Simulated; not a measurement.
Total energies of Be(SMe)2 (C₂H₆BeS₂) from the program at PBE0-D4/def2-TZVP, gas phase (1 Eh = 27.2114 eV = 2625.5 kJ/mol). The reference geometry is relaxed at PBE-D4/def2-SVP.

```json
{"state": "charge 0 singlet", "geometry": "reference", "energy (Eh)": "-890.68227"}
{"state": "charge 1 doublet", "geometry": "reference", "energy (Eh)": "-890.35491"}
{"state": "free Be atom (singlet)", "geometry": "–", "energy (Eh)": "-14.63549"}
{"state": "free S atom (triplet)", "geometry": "–", "energy (Eh)": "-397.97371"}
{"state": "free C atom (triplet)", "geometry": "–", "energy (Eh)": "-37.80537"}
{"state": "free H atom (doublet)", "geometry": "–", "energy (Eh)": "-0.50104"}
```

Question: Work out the vertical ionisation energy to the doublet.

Answer: E(charge 1 doublet) − E(charge 0 singlet) = -890.35491 − (-890.68227) = 0.32736 Eh = 8.91 eV. For comparison, −ε of the highest occupied level is 7.05 eV at this level, 1.86 eV less.

Question: What is the binding energy per atom against free atoms?

Answer: Atoms: 1 × (-14.63549) + 2 × (-397.97371) + 2 × (-37.80537) + 6 × (-0.50104) = -889.19989 Eh. Binding: -889.19989 − (-890.68227) = 1.48238 Eh = 40.34 eV, or 3.67 eV for each of 11 atoms (no zero-point energy, no counterpoise term).

Timing: of two timed runs behind this (PBE0-D4/def2-TZVP single point; inputs of 11 atoms), the shorter took 5.5 s of wall time and the longer 8 s, on 2 threads of Arm Neoverse V2. Launch command: `dft run in.yaml --threads 2 --pin off --events-out ev --progress --plain --max-ram 4352MiB`. The hosts were shared, so the times are rough. The program was a development build.
